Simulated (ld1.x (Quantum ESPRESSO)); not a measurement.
## PBE RRKJ dataset for Fm, scalar-relativistic all-electron reference.

The input file (ld1.x (Quantum ESPRESSO) 7.5):

```
&input
   title='Fm', zed=100., rel=1, dft='PBE', iswitch=3,
   config='[Rn] 5f11 6d1 7s2 7p0',
   nld=4, rlderiv=4.25, eminld=-4.0, emaxld=5.0, deld=0.02
 /
 &inputp
   pseudotype=2, tm=.false., rho0=0.001, lloc=2,
   nlcc=.true., new_core_ps=.true.,
   file_pseudopw='Fm.UPF', file_wfcaegen='ae.wfc', file_wfcncgen='nc.wfc', file_beta='beta', file_chi='chi'
 /
4
7S  1  0   2.00   0.00  3.20  3.20  0.0
6P  2  1   6.00   0.00  2.55  2.55  0.0
5F  4  3  11.00   0.00  1.30  1.30  0.0
6D  3  2   1.00   0.00  3.90  3.90  0.0
 &test
   configts(1)='5f11 6p6 6d1 7s2 7p0'
 /
```

Command:

```bash
ld1.x < Fm.in > Fm.out
```

Resulting log (shortened: banner, matrices, multipoles, cross overlaps and the repeated all-electron block are left out):

```
Program LD1 v.7.5
     --------------------------- All-electron run ----------------------------

     Fm
     scalar relativistic calculation

     atomic number is100.00
     dft =PBE   lsd =0 sic =0 latt =0  beta=0.20 tr2=1.0E-14
     Exchange-correlation= PBE
                           (   1   4   3   4   0   0   0)
     mesh =1297 r(mesh) =  98.97129 a.u. xmin = -7.00 dx = 0.01250
     1 Ry =  13.60569312 eV, c = 137.03599908

     n l     nl                  e(Ry)          e(Ha)          e(eV)
     1 0     1S 1( 2.00)    -10510.2656     -5255.1328   -142999.4485
     2 0     2S 1( 2.00)     -2031.1040     -1015.5520    -27634.5773
     2 1     2P 1( 6.00)     -1627.9558      -813.9779    -22149.4677
     3 0     3S 1( 2.00)      -526.3039      -263.1519     -7160.7292
     3 1     3P 1( 6.00)      -416.6643      -208.3321     -5669.0060
     4 0     4S 1( 2.00)      -140.6132       -70.3066     -1913.1395
     4 1     4P 1( 6.00)      -104.9859       -52.4929     -1428.4054
     3 2     3D 1(10.00)      -334.5708      -167.2854     -4552.0673
     5 0     5S 1( 2.00)       -32.5807       -16.2903      -443.2829
     5 1     5P 1( 6.00)       -21.1699       -10.5849      -288.0309
     4 2     4D 1(10.00)       -73.7068       -36.8534     -1002.8320
     6 0     6S 1( 2.00)        -4.7281        -2.3640       -64.3288
     5 2     5D 1(10.00)       -10.4526        -5.2263      -142.2151
     4 3     4F 1(14.00)       -42.0753       -21.0377      -572.4641
     6 1     6P 1( 6.00)        -2.0726        -1.0363       -28.1989
     5 3     5F 1(11.00)        -0.7155        -0.3578        -9.7352
     6 2     6D 1( 1.00)        -0.1178        -0.0589        -1.6026
     7 0     7S 1( 2.00)        -0.3584        -0.1792        -4.8757
     7 1     7P 1( 0.00)        -0.0810        -0.0405        -1.1022

     final scf error:  6.1E-15 reached in  35 iterations

     Etot =  -69466.828883 Ry,  -34733.414442 Ha, -945144.356015 eV

     Ekin =   85380.440176 Ry,   42690.220088 Ha, 1161660.067735 eV
     Encl = -179240.104783 Ry,  -89620.052391 Ha,-2438685.861009 eV
     Eh   =   25494.038130 Ry,   12747.019065 Ha,  346864.059258 eV
     Exc  =   -1101.202406 Ry,    -550.601203 Ha,  -14982.621999 eV

     normalization and overlap integrals

     s(1S/1S) =  1.000000  <r> =   0.0120  <r2> =    0.0002  r(max) =   0.0069
     s(2S/2S) =  1.000000  <r> =   0.0502  <r2> =    0.0030  r(max) =   0.0421
     s(2P/2P) =  1.000000  <r> =   0.0481  <r2> =    0.0028  r(max) =   0.0372
     s(3S/3S) =  1.000000  <r> =   0.1299  <r2> =    0.0194  r(max) =   0.1203
     s(3P/3P) =  1.000000  <r> =   0.1364  <r2> =    0.0216  r(max) =   0.1249
     s(4S/4S) =  1.000000  <r> =   0.2790  <r2> =    0.0878  r(max) =   0.2678
     s(4P/4P) =  1.000000  <r> =   0.3047  <r2> =    0.1054  r(max) =   0.2886
     s(3D/3D) =  1.000000  <r> =   0.1247  <r2> =    0.0181  r(max) =   0.1023
     s(5S/5S) =  1.000000  <r> =   0.5659  <r2> =    0.3579  r(max) =   0.5392
     s(5P/5P) =  1.000000  <r> =   0.6429  <r2> =    0.4637  r(max) =   0.6110
     s(4D/4D) =  1.000000  <r> =   0.3149  <r2> =    0.1139  r(max) =   0.2922
     s(6S/6S) =  1.000000  <r> =   1.2392  <r2> =    1.7165  r(max) =   1.1273
     s(5D/5D) =  1.000000  <r> =   0.7417  <r2> =    0.6245  r(max) =   0.6753
     s(4F/4F) =  1.000000  <r> =   0.3047  <r2> =    0.1078  r(max) =   0.2484
     s(6P/6P) =  1.000000  <r> =   1.5767  <r2> =    2.8075  r(max) =   1.3769
     s(5F/5F) =  1.000000  <r> =   1.0768  <r2> =    1.4237  r(max) =   0.8145
     s(6D/6D) =  1.000000  <r> =   3.2453  <r2> =   13.2200  r(max) =   2.1594
     s(7S/7S) =  1.000000  <r> =   3.6193  <r2> =   14.9019  r(max) =   3.0263
     s(7P/7P) =  1.000000  <r> =   5.8982  <r2> =   40.4960  r(max) =   4.6872

     ------------------------ End of All-electron run ------------------------

     --------------------- Generating NC pseudopotential ---------------------

      Generating local pot.: lloc=2, matching radius rcloc =   3.9000

      Computing core charge for nlcc:

       r > 0.82 : true rho core
      Core charge pseudized with two Bessel functions
      Integrated core pseudo-charge :  32.59

      Wfc   7S  rcut= 3.221  Estimated cut-off energy=        4.37 Ry
      Using 4 Bessel functions for this wfc, rho(0) = 0.001
      This function has    0 nodes for 0 < r <    3.221

      Wfc   6P  rcut= 2.572  Estimated cut-off energy=       28.02 Ry
      This function has    0 nodes for 0 < r <    2.572

      Wfc   5F  rcut= 1.310  Estimated cut-off energy=      173.08 Ry
      This function has    0 nodes for 0 < r <    1.310

     ------------------- End of pseudopotential generation -------------------

     Computing logarithmic derivative in   4.26780

       Warning: n=4, l=3 expected 0 nodes, found 1
       Setting wfc to zero for this iteration
       (This warning will only be printed once per wavefunction)

       Warning: n=2, l=1 expected 0 nodes, found 1
       Setting wfc to zero for this iteration
       (This warning will only be printed once per wavefunction)

     Computing logarithmic derivative in   4.26780
     Computing the partial wave expansion
     R is outside the sphere for l=    0 j= 0.00
     R is outside the sphere for l=    1 j= 0.00
       no projector for channel:   2
     R is outside the sphere for l=    3 j= 0.00

     ---------------------- Testing the pseudopotential ----------------------

     Fm
     scalar relativistic calculation

     atomic number is100.00   valence charge is 20.00
     dft =PBE   lsd =0 sic =0 latt =0  beta=0.20 tr2=1.0E-14
     mesh =1297 r(mesh) =  98.97129 xmin = -7.00 dx = 0.01250

     n l     nl             e AE (Ry)        e PS (Ry)    De AE-PS (Ry)
     4 3     5F   1(11.00)       -0.71552       -0.71552        0.00000
     2 1     6P   1( 6.00)       -2.07258       -2.07258        0.00000
     3 2     6D   1( 1.00)       -0.11779       -0.11779        0.00000
     1 0     7S   1( 2.00)       -0.35836       -0.35836        0.00000
     3 1     7P   1( 0.00)       -0.08101       -0.08398        0.00296

     eps = 3.6E-15  iter = 19

     Etot =  -69466.828883 Ry,  -34733.414442 Ha, -945144.356015 eV
     Etotps =  -374.752726 Ry,    -187.376363 Ha,   -5098.770586 eV

     Ekin =     215.999652 Ry,     107.999826 Ha,    2938.824975 eV
     Encl =    -518.032429 Ry,    -259.016214 Ha,   -7048.190253 eV
     Ehrt =     244.564094 Ry,     122.282047 Ha,    3327.464013 eV
     Ecxc =    -152.574633 Ry,     -76.287316 Ha,   -2075.883632 eV
     (Ecc =    -113.518191 Ry,     -56.759096 Ha,   -1544.493674 eV)
     Epseu=    -164.709410 Ry,     -82.354705 Ha,   -2240.985689 eV

     ---------------------- End of pseudopotential test ----------------------
```

Note: ghost state, extra bound levels that the all-electron valence spectrum of the same l lacks: s at -5.4 eV. A true bound ghost makes a file unfit for plane-wave use.

Generation and configuration tests took about 3.9 s on one core of a shared server CPU.

Transferability test of the new file with ld1.x, input:

```
&input
   title='Fm', zed=100., rel=1, dft='PBE', iswitch=2,
   config='[Rn] 5f11 6d1 7s2 7p0'
 /
 &test
   file_pseudo='Fm.UPF', nconf=8,
   configts(1)='5f11 6p6 6d1 7s2 7p0',
   configts(2)='5f12 6p6 6d0 7s2 7p0',
   configts(3)='5f12 6p6 6d0 7s1 7p0',
   configts(4)='5f12 6p6 6d0 7s0 7p0',
   configts(5)='5f11 6p6 6d1 7s1 7p0',
   configts(6)='5f12 6p6 6d0 7s1 7p1',
   configts(7)='5f10 6p6 6d0 7s0 7p0',
   configts(8)='5f12 6p6 6d1 7s0 7p0'
 /
```

```bash
ld1.x < Fm.test.in > Fm.test.out
```

Pseudopotential blocks of its output, shortened (energy terms left out; the distinct warnings before each block abridged to one line each):

```
     BEWARE! Errors in PS-KS equations
     Warning: n=1, l=0 expected 0 nodes, found 1
     Warning: n=2, l=1 expected 0 nodes, found 1
     Warning: n=3, l=1 expected 1 nodes, found 5
     ---------------------- Testing the pseudopotential ----------------------

     n l     nl             e AE (Ry)        e PS (Ry)    De AE-PS (Ry)
     4 3     5F   1(11.00)       -0.71552       -0.00323       -0.71229  !
     2 1     6P   1( 6.00)       -2.07258       -0.03059       -2.04198  !
     3 2     6D   1( 1.00)       -0.11779       -0.00000       -0.11779  !
     1 0     7S   1( 2.00)       -0.35836       -0.03225       -0.32610  !
     3 1     7P   1( 0.00)       -0.08101       -0.08101        0.00000

     eps = 6.6E-15  iter = 50

     Etot =  -69466.828883 Ry,  -34733.414442 Ha, -945144.356010 eV
     Etotps =  -114.068212 Ry,     -57.034106 Ha,   -1551.977089 eV

     ---------------------- End of pseudopotential test ----------------------

          BEWARE! Errors in PS-KS equations
     ---------------------- Testing the pseudopotential ----------------------

     n l     nl             e AE (Ry)        e PS (Ry)    De AE-PS (Ry)
     4 3     5F   1(12.00)       -0.36523       -0.00157       -0.36366  !
     2 1     6P   1( 6.00)       -1.83000       -0.23701       -1.59299  !
     3 2     6D   1( 0.00)       -0.03638       -0.01092       -0.02547  !
     1 0     7S   1( 2.00)       -0.29739       -0.29739        0.00000
     3 1     7P   1( 0.00)       -0.06100       -0.06100        0.00000

     eps = 3.2E-16  iter = 23

     Etot =  -69467.297761 Ry,  -34733.648881 Ha, -945150.735424 eV
     Etotps =  -115.553924 Ry,     -57.776962 Ha,   -1572.191223 eV
     dEtot_ae =      -0.468878 Ry
     dEtot_ps =      -1.485711 Ry,   Delta E=       1.016833 Ry

     ---------------------- End of pseudopotential test ----------------------

          BEWARE! Errors in PS-KS equations
     ---------------------- Testing the pseudopotential ----------------------

     n l     nl             e AE (Ry)        e PS (Ry)    De AE-PS (Ry)
     4 3     5F   1(12.00)       -0.86707       -1.42160        0.55453  !
     2 1     6P   1( 6.00)       -2.33375       -2.89796        0.56422  !
     3 2     6D   1( 0.00)       -0.45709       -0.36673       -0.09037  !
     1 0     7S   1( 1.00)       -0.70329       -0.91428        0.21099  !
     3 1     7P   1( 0.00)       -0.37777       -0.49110        0.11333  !

     eps = 5.8E-15  iter = 32

     Etot =  -69466.802754 Ry,  -34733.401377 Ha, -945144.000502 eV
     Etotps =  -374.682443 Ry,    -187.341222 Ha,   -5097.814340 eV
     dEtot_ae =       0.026129 Ry
     dEtot_ps =    -260.614231 Ry,   Delta E=     260.640360 Ry

     ---------------------- End of pseudopotential test ----------------------

          ---------------------- Testing the pseudopotential ----------------------

     n l     nl             e AE (Ry)        e PS (Ry)    De AE-PS (Ry)
     4 3     5F   1(12.00)       -1.44694       -1.42160       -0.02534  !
     2 1     6P   1( 6.00)       -2.91314       -2.89796       -0.01518  !
     3 2     6D   1( 0.00)       -0.95710       -0.96356        0.00645  !
     1 0     7S   1( 0.00)       -1.15878       -1.15878        0.00000
     3 1     7P   1( 0.00)       -0.73671       -0.74766        0.01095  !

     eps = 6.0E-15  iter = 12

     Etot =  -69465.874330 Ry,  -34732.937165 Ha, -945131.368659 eV
     Etotps =  -373.768166 Ry,    -186.884083 Ha,   -5085.374960 eV
     dEtot_ae =       0.954553 Ry
     dEtot_ps =    -259.699953 Ry,   Delta E=     260.654506 Ry

     ---------------------- End of pseudopotential test ----------------------

          BEWARE! Errors in PS-KS equations
     ---------------------- Testing the pseudopotential ----------------------

     n l     nl             e AE (Ry)        e PS (Ry)    De AE-PS (Ry)
     4 3     5F   1(11.00)       -1.20706       -0.92227       -0.28479  !
     2 1     6P   1( 6.00)       -2.56436       -2.64329        0.07892  !
     3 2     6D   1( 1.00)       -0.55765       -0.00000       -0.55765  !
     1 0     7S   1( 1.00)       -0.77059       -0.76835       -0.00224
     3 1     7P   1( 0.00)       -0.41158       -0.41158        0.00000

     eps = 1.1E-15  iter = 39

     Etot =  -69466.270051 Ry,  -34733.135026 Ha, -945136.752717 eV
     Etotps =  -140.557639 Ry,     -70.278820 Ha,   -1912.384109 eV
     dEtot_ae =       0.558832 Ry
     dEtot_ps =     -26.489427 Ry,   Delta E=      27.048259 Ry

     ---------------------- End of pseudopotential test ----------------------

          BEWARE! Errors in PS-KS equations
     ---------------------- Testing the pseudopotential ----------------------

     n l     nl             e AE (Ry)        e PS (Ry)    De AE-PS (Ry)
     4 3     5F   1(12.00)       -0.50814       -0.00346       -0.50468  !
     2 1     6P   1( 6.00)       -1.97448       -0.15085       -1.82363  !
     3 2     6D   1( 0.00)       -0.13015       -0.03904       -0.09110  !
     1 0     7S   1( 1.00)       -0.38364       -0.49874        0.11509  !
     3 1     7P   1( 1.00)       -0.12121       -0.05266       -0.06856  !

     eps = 6.4E-19  iter = 23

     Etot =  -69467.048471 Ry,  -34733.524235 Ha, -945147.343650 eV
     Etotps =  -115.016211 Ry,     -57.508105 Ha,   -1564.875271 eV
     dEtot_ae =      -0.219587 Ry
     dEtot_ps =      -0.947999 Ry,   Delta E=       0.728411 Ry

     ---------------------- End of pseudopotential test ----------------------

          ---------------------- Testing the pseudopotential ----------------------

     n l     nl             e AE (Ry)        e PS (Ry)    De AE-PS (Ry)
     4 3     5F   1(10.00)       -3.78761       -3.76030       -0.02731  !
     2 1     6P   1( 6.00)       -4.96577       -4.95943       -0.00634  !
     3 2     6D   1( 0.00)       -2.59334       -2.56000       -0.03334  !
     1 0     7S   1( 0.00)       -2.52087       -2.52087        0.00000
     3 1     7P   1( 0.00)       -1.85659       -1.92699        0.07039  !

     eps = 1.6E-15  iter = 10

     Etot =  -69460.708083 Ry,  -34730.354042 Ha, -945061.078286 eV
     Etotps =  -368.664704 Ry,    -184.332352 Ha,   -5015.938833 eV
     dEtot_ae =       6.120800 Ry
     dEtot_ps =    -254.596492 Ry,   Delta E=     260.717292 Ry

     ---------------------- End of pseudopotential test ----------------------

          ---------------------- Testing the pseudopotential ----------------------

     n l     nl             e AE (Ry)        e PS (Ry)    De AE-PS (Ry)
     4 3     5F   1(12.00)       -0.80421       -0.78400       -0.02021  !
     2 1     6P   1( 6.00)       -2.27201       -2.25876       -0.01325  !
     3 2     6D   1( 1.00)       -0.42180       -0.42659        0.00479
     1 0     7S   1( 0.00)       -0.67551       -0.67551        0.00000
     3 1     7P   1( 0.00)       -0.36409       -0.36574        0.00165

     eps = 5.2E-15  iter = 19

     Etot =  -69466.552972 Ry,  -34733.276486 Ha, -945140.602052 eV
     Etotps =  -374.453345 Ry,    -187.226672 Ha,   -5094.697301 eV
     dEtot_ae =       0.275911 Ry
     dEtot_ps =    -260.385133 Ry,   Delta E=     260.661044 Ry

     ---------------------- End of pseudopotential test ----------------------
```
